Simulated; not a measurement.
C₄H₆Br₂N₂Ni⁻, that is NiBr2(CNMe)2 with one electron more, relaxed as a doublet with UKS PBE-D4/def2-SVP, starting from the PBE-D4/def2-SVP geometry of the neutral triplet. Force threshold 0.03 eV/Å.

The highest occupied level of the relaxed charge -1 doublet lies above zero (up to 0.24 eV). It is a level of β spin, whose loss leaves a triplet; that state wasn't run at this geometry and level. The electron is either unbound and held by the finite basis, or the level is raised by self-interaction error. The relaxation made no stability test and no search for a lower SCF solution.

Start:

| atom | x (Å) | y (Å) | z (Å) |
| --- | --- | --- | --- |
| Ni1 | 0.580 | 1.120 | -1.040 |
| Br2 | 1.455 | 0.219 | -3.010 |
| Br3 | 0.378 | 3.318 | -0.277 |
| C4 | 1.535 | 0.263 | 0.310 |
| N5 | 2.209 | -0.232 | 1.142 |
| C6 | 3.052 | -0.798 | 2.119 |
| H7 | 3.859 | -0.084 | 2.385 |
| H8 | 3.514 | -1.731 | 1.736 |
| H9 | 2.475 | -1.036 | 3.036 |
| C10 | -1.161 | 0.460 | -0.982 |
| N11 | -2.282 | 0.094 | -1.012 |
| C12 | -3.628 | -0.316 | -1.086 |
| H13 | -4.207 | 0.391 | -1.714 |
| H14 | -4.081 | -0.340 | -0.073 |
| H15 | -3.699 | -1.328 | -1.533 |

**Question.** Estimate the energy that the relaxation releases and the steps that it takes.

**Answer.** 9.8 kcal/mol, in 10 steps; 37 s on 2 threads of AMD EPYC 7R13 on a shared host and a share (18 GiB) of an NVIDIA H100 80GB HBM3. No frequencies were taken in this run, so the end may be a saddle point.

**Question.** Does the start keep its bonding?

**Answer.** By distances, no bond broke or formed. The bond that changes most is Ni1–Br2, from 2.34 to 2.47 Å (atoms count from 1).

**Question.** Predict the relaxed structure.

**Answer.** 
```xyz
15

Ni    0.4076    0.7968   -0.7305
Br    1.3170   -0.2583   -2.7758
Br    0.1756    3.1132    0.1022
C     1.6553    0.2075    0.4419
N     2.4641   -0.2070    1.2240
C     3.3947   -0.6995    2.1417
H     4.1766    0.0580    2.3810
H     3.9186   -1.6002    1.7475
H     2.9120   -0.9921    3.1037
C    -1.3437    0.4237   -0.9990
N    -2.5007    0.1512   -1.1566
C    -3.8473   -0.1758   -1.3309
H    -4.3747    0.5744   -1.9649
H    -4.3889   -0.2254   -0.3575
H    -3.9664   -1.1664   -1.8269
```
Bond lengths: 4 × C–N 1.20 to 1.40 Å; 2 × Br–Ni 2.47 Å; 2 × C–Ni 1.81 Å; 6 × C–H 1.11 to 1.12 Å.
